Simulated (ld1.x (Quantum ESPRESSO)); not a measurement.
**Ni (Z = 28): excitation energies, all-electron against TM**

ld1.x (Quantum ESPRESSO) 7.5 input, shortened:

```
&input
   title='Ni', zed=28., rel=2, dft='PZ', iswitch=3,
   config='[Ar] 3d8 4s2 4p0', rel_dist='average'
 /
 &inputp
   pseudotype=2, tm=.true., lloc=2,
   nlcc=.true., new_core_ps=.true., rcore=0.50
 /
3
3S  1  0   2.00   0.00  1.25  1.25  0.0
3P  2  1   6.00   0.00  0.75  0.75  0.0
3D  3  2   8.00   0.00  1.30  1.30  0.0
 &test
   configts(1)='3s2 3p6 3d8 4s2 4p0'
 /
```

Open shells are filled in proportion to 2j + 1 (rel_dist='average').

Occupied shells without a wave of their own: 4s. They enter only through the test configuration that unscreens the potential, and ld1.x also counts them in the model core charge.

Energies are relative to the spin-unpolarised reference configuration 3s2 3p6 3d8 4s2 4p0; without spin polarisation the order of configurations can differ from experiment. The d channel is local and has no spin–orbit splitting in the pseudo-atom.

ld1.x takes every shell without a wave as core, so the model core holds the 4s electrons as well and exchange and correlation see them twice. This cancels in the reference configuration, but the file is broken for other ones, and its errors say nothing about a proper core correction.

```json
{"valence configuration": "3s2 3p6 3d8 4s1 4p0", "charge": "+1", "ΔE all-electron (eV)": "9.601", "error AE − PS (meV)": "-1194"}
{"valence configuration": "3s2 3p6 3d8 4s0 4p0", "charge": "+2", "ΔE all-electron (eV)": "27.260", "error AE − PS (meV)": "-3563"}
{"valence configuration": "3s2 3p6 3d7 4s0 4p0", "charge": "+3", "ΔE all-electron (eV)": "65.058", "error AE − PS (meV)": "-5750"}
{"valence configuration": "3s2 3p6 3d9 4s0 4p0", "charge": "+1", "ΔE all-electron (eV)": "6.562", "error AE − PS (meV)": "-1853"}
{"valence configuration": "3s2 3p6 3d8 4s0 4p2", "charge": "0", "ΔE all-electron (eV)": "9.676", "error AE − PS (meV)": "-2446"}
{"valence configuration": "3s2 3p6 3d7 4s2 4p1", "charge": "0", "ΔE all-electron (eV)": "10.655", "error AE − PS (meV)": "-21"}
{"valence configuration": "3s2 3p6 3d9 4s1 4p0", "charge": "0", "ΔE all-electron (eV)": "-1.630", "error AE − PS (meV)": "-517"}
```

These tests converged, but a pseudo level misses the all-electron one widely, so the file describes the atom poorly there or has found another state: 3s2 3p6 3d8 4s0 4p0: 3d by 2.1 eV; 3s2 3p6 3d7 4s0 4p0: empty 4s by 5.2 eV (a node warning on the way).

The potential misses its own reference levels by up to 0.8 eV.

Cost: the run behind this took 1.8 s on one thread (processor not recorded).
